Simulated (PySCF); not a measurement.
H3OSi (charge 1, multiplicity 1)

Level of theory: B3LYP-D3(BJ)/def2-TZVP (PySCF). In this run the bonds changed from the drawn structure [O+][SiH3].

```yaml
HOMO: -16.51 eV
LUMO: -9.10 eV
HOMO–LUMO gap: 7.41 eV
total_energy: -366.3049 Ha
cost: roughly 8 core-seconds
```

Bonds (Å): O1–Si2 1.569, O1–H3 0.968, Si2–H4 1.461, Si2–H5 1.466. Angles (°): Si2–O1–H3 130.6, O1–Si2–H4 113.9, O1–Si2–H5 121.0, H4–Si2–H5 125.1.
Charge +1, spin multiplicity 1.
